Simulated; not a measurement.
Species: At30+. Configuration: [Kr] 4d10 4f9. Method: scalar-relativistic Kohn-Sham, TASK exchange with Perdew-Wang LDA correlation, spin-unpolarised, spherical densities, finite nucleus; meta-GGA in the generalised Kohn-Sham scheme; Fermi nuclear charge, rms radius 5.5391 fm; computed with a radial shooting solver on a logarithmic mesh with Libxc functionals.

Local quantities along the radius. ELF = 1/(1 + alpha^2) is the electron localisation function; alpha = (tau - tau_W)/tau_unif compares the Pauli kinetic energy density with that of the uniform gas. tau is taken from the large components.

r (bohr)	ELF	alpha
0.0007715	1.000	0.02044
0.0008769	1.000	0.02113
0.0009966	1.000	0.02195
0.001142	0.999	0.02301
0.001298	0.999	0.02421
0.001475	0.999	0.02565
0.00169	0.999	0.02751
0.001921	0.999	0.02965
0.002183	0.999	0.03226
0.002481	0.999	0.03549
0.002842	0.998	0.03980
0.00323	0.998	0.04495
0.003672	0.997	0.05152
0.004207	0.996	0.06064
0.004781	0.995	0.07204
0.005434	0.992	0.08733
0.006225	0.988	0.1097
0.007075	0.981	0.1394
0.008042	0.968	0.1815
0.009213	0.943	0.2467
0.01047	0.898	0.3367
0.0119	0.821	0.4666
0.01363	0.696	0.6614
0.0155	0.553	0.8992
0.01761	0.427	1.159
0.02018	0.348	1.368
0.02293	0.337	1.404
0.02607	0.385	1.265
0.02986	0.489	1.022
0.03394	0.604	0.8089
0.03858	0.694	0.6634
0.04384	0.738	0.5953
0.05023	0.729	0.6100
0.05709	0.659	0.7186
0.06489	0.534	0.9333
0.07434	0.401	1.223
0.08449	0.352	1.357
0.09603	0.405	1.211
0.11	0.543	0.9170
0.125	0.664	0.7117
0.1421	0.714	0.6327
0.1628	0.668	0.7052
0.1851	0.511	0.9789
0.2103	0.328	1.432
0.241	0.286	1.580
0.2739	0.420	1.175
0.3113	0.611	0.7974
0.3566	0.724	0.6178
0.4053	0.741	0.5908
0.4606	0.691	0.6688
0.5278	0.553	0.8987
0.5998	0.346	1.375
0.6817	0.145	2.431
0.7748	0.039	4.986
0.8877	0.006	12.56
1.009	0.001	35.02
1.147	0.000	115.3
1.314	0.000	503.1
1.493	0.000	2524

On this mesh the ELF has minima near r = 0.023, 0.084, 0.24 bohr, which separate the shells, and maxima near 0.044 (0.74), 0.14 (0.71), 0.41 (0.74).

The run behind this took 0.15 s of wall time on one thread of Arm Neoverse N1. The host was shared with other jobs.
